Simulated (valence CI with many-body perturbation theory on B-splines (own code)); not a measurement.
**Forbidden lines of No²¹⁺**

Computed by configuration interaction combined with many-body perturbation theory (CI+MBPT): three valence electrons over a frozen Dirac-Fock core [Xe] 4f14 5d10, radial functions for each j: 7 s, 7 p, 7 d, 7 f, 4 g, 2 h, with the one-electron correlation potential Σ1, the two-electron term Σ2, the three-electron term Σ3, Breit, model QED; selected CI, second order for the rest, scaled by the run's own slope (own B-spline code, finite nucleus).

No measured levels were compared; by estimate terms of the open shell hold to a few per cent of their energy, and close levels can change places; configurations with another count of f electrons can be misplaced by thousands of cm⁻¹. Excitations out of the core, of the other parity, are not computed and may begin above about 123 eV (a cautious bound); beyond it only levels of the ground parity were kept, without lifetimes.

Lines 1 to 39 of 39 in falling wavelength, among levels below 989300 cm⁻¹, chosen from the decays that carry over 1 % of a level's rate. Wavelengths and rates use the calculated energies, so an error of 3000 cm⁻¹ moves a line at 858.9 nm by 26 % and its rate by three times that or more. Electric multipoles are in the length gauge, E1 and E2 with the static RPA response of the core. Weak lines are less certain than strong ones. Lines between different terms over intervals too small for the method are left out, as are lines whose strength nearly cancels.

Levels are named by their leading jj configuration (3d3/2^4 stands for four electrons in 3d with j = 3/2), which in mixed levels can hold well under half, so a name can repeat and another be missing. Letters in brackets count levels of one name in rising energy.

| λ vac (nm) | Upper | Lower | Type | A (s⁻¹) | Branch % |
| --- | --- | --- | --- | --- | --- |
| 858.9 | (5f5/2 5f7/2 6s) J=11/2 [b] | (5f5/2 5f7/2 6s) J=13/2 | M1 | 6.94e+00 | 8.5 |
| 644.2 | (5f7/2^2 6s) J=13/2 | (5f5/2 5f7/2 6s) J=11/2 [b] | M1 | 1.35e+01 | 2.3 |
| 569.6 | (5f5/2 5f7/2 6s) J=11/2 [b] | (5f5/2 5f7/2 6s) J=9/2 [b] | M1 | 2.26e+01 | 27.7 |
| 557.0 | (5f5/2 5f7/2 6s) J=13/2 | (5f5/2 5f7/2 6s) J=11/2 [a] | M1 | 1.36e+02 | 100.0 |
| 464.8 | (5f7/2^2 6s) J=11/2 | (5f5/2 5f7/2 6s) J=11/2 [b] | M1 | 6.95e+01 | 8.2 |
| 464.1 | (5f5/2 5f7/2^2) J=17/2 | (5f5/2 5f7/2^2) J=15/2 | M1 | 6.69e+01 | 22.6 |
| 407.3 | (5f5/2 5f7/2 6s) J=11/2 [a] | (5f5/2^2 6s) J=9/2 | M1 | 4.60e+02 | 100.0 |
| 386.3 | (5f5/2 5f7/2 6s) J=11/2 [b] | (5f5/2 5f7/2 6s) J=9/2 [a] | M1 | 3.71e+01 | 45.5 |
| 368.1 | (5f7/2^2 6s) J=13/2 | (5f5/2 5f7/2 6s) J=13/2 | M1 | 1.05e+02 | 18.2 |
| 341.5 | (5f5/2^2 6s) J=1/2 | (5f5/2^2 6s) J=5/2 | E2 | 2.61e-01 | 7.8 |
| 322.7 | (5f5/2 5f7/2 6s) J=1/2 | (5f5/2^2 6s) J=1/2 | M1 | 1.65e+02 | 3.2 |
| 311.7 | (5f7/2 6s^2) J=7/2 | (5f5/2 6s^2) J=5/2 | M1 | 3.82e+02 | 100.0 |
| 301.6 | (5f5/2 5f7/2^2) J=15/2 | (5f5/2^2 5f7/2) J=13/2 | M1 | 3.03e+02 | 1.1 |
| 286.1 | (5f5/2^2 6s) J=1/2 | (5f5/2^2 6s) J=3/2 | M1 | 2.51e+00 | 75.1 |
| 286.1 | (5f5/2^2 6s) J=1/2 | (5f5/2^2 6s) J=3/2 | E2 | 5.72e-01 | 17.1 |
| 256.0 | (5f7/2^2 6s) J=11/2 | (5f5/2 5f7/2 6s) J=9/2 [b] | M1 | 3.04e+02 | 35.9 |
| 229.0 | (5f5/2 5f7/2^2) J=17/2 | (5f5/2^2 5f7/2) J=15/2 | M1 | 2.29e+02 | 77.4 |
| 221.6 | (5f7/2^2 6s) J=13/2 | (5f5/2 5f7/2 6s) J=11/2 [a] | M1 | 4.56e+02 | 79.4 |
| 211.0 | (5f7/2^2 6s) J=11/2 | (5f5/2 5f7/2 6s) J=9/2 [a] | M1 | 3.97e+02 | 46.9 |
| 195.7 | (5f7/2^2 6s) J=11/2 | (5f5/2 5f7/2 6s) J=11/2 [a] | M1 | 4.44e+01 | 5.2 |
| 184.7 | (5f5/2 5f7/2 6s) J=11/2 [b] | (5f5/2^2 6s) J=9/2 | M1 | 1.47e+01 | 18.0 |
| 151.7 | (5f5/2 5f7/2 6s) J=1/2 | (5f5/2^2 6s) J=3/2 | M1 | 6.74e+01 | 1.3 |
| 132.2 | (5f7/2^2 6s) J=11/2 | (5f5/2^2 6s) J=9/2 | M1 | 2.78e+01 | 3.3 |
| 63.03 | (6s^2 6p1/2) J=1/2 | (5f5/2 6s^2) J=5/2 | E2 | 2.55e+03 | 28.0 |
| 33.33 | (5f7/2 6s 6p3/2) J=11/2 | (5f7/2 6s 6p1/2) J=9/2 | M1 | 2.53e+05 | 9.6 |
| 33.33 | (5f7/2 6s 6p3/2) J=11/2 | (5f7/2 6s 6p1/2) J=9/2 | E2 | 2.85e+04 | 1.1 |
| 32.44 | (5f5/2 6s 6p3/2) J=1/2 | (5f5/2 6s 6p1/2) J=3/2 | M1 | 2.53e+05 | 5.2 |
| 31.99 | (5f5/2 6s 6p3/2) J=9/2 | (5f5/2 6s 6p1/2) J=7/2 | M1 | 2.26e+05 | 4.4 |
| 31.40 | (5f7/2 6s 6p3/2) J=11/2 | (5f7/2 6s 6p1/2) J=7/2 [a] | E2 | 6.29e+04 | 2.4 |
| 30.08 | (5f5/2 6s 6p3/2) J=1/2 | (5f5/2 6s 6p1/2) J=5/2 [a] | E2 | 9.09e+04 | 1.9 |
| 23.64 | (5f5/2 6s 6p3/2) J=1/2 | (5f5/2 5f7/2 6s) J=3/2 [a] | E2 | 1.49e+05 | 3.1 |
| 23.39 | (5f7/2 6s 6p3/2) J=11/2 | (5f7/2^2 6s) J=13/2 | E2 | 3.80e+04 | 1.5 |
| 23.22 | (5f5/2 6s 6p3/2) J=9/2 | (5f5/2 5f7/2 6s) J=13/2 | E2 | 1.92e+05 | 3.8 |
| 22.93 | (5f5/2 6s 6p3/2) J=1/2 | (5f5/2 5f7/2 6s) J=5/2 [a] | E2 | 7.04e+04 | 1.5 |
| 22.29 | (5f5/2 6s 6p3/2) J=9/2 | (5f5/2 5f7/2 6s) J=11/2 [a] | E2 | 5.66e+04 | 1.1 |
| 21.99 | (5f7/2 6s 6p3/2) J=11/2 | (5f5/2 5f7/2 6s) J=13/2 | E2 | 1.80e+05 | 6.9 |
| 21.53 | (5f5/2 6s 6p3/2) J=1/2 | (5f5/2^2 6s) J=5/2 | E2 | 8.42e+04 | 1.7 |
| 21.27 | (5f5/2 6s 6p3/2) J=1/2 | (5f5/2^2 6s) J=3/2 | E2 | 7.38e+04 | 1.5 |
| 21.15 | (5f7/2 6s 6p3/2) J=11/2 | (5f5/2 5f7/2 6s) J=11/2 [a] | E2 | 3.47e+04 | 1.3 |

Timing: the run behind this took 2.7 min of wall time on one thread of Intel Xeon at 2.3 GHz. The host was shared with other jobs, which can slow a run.
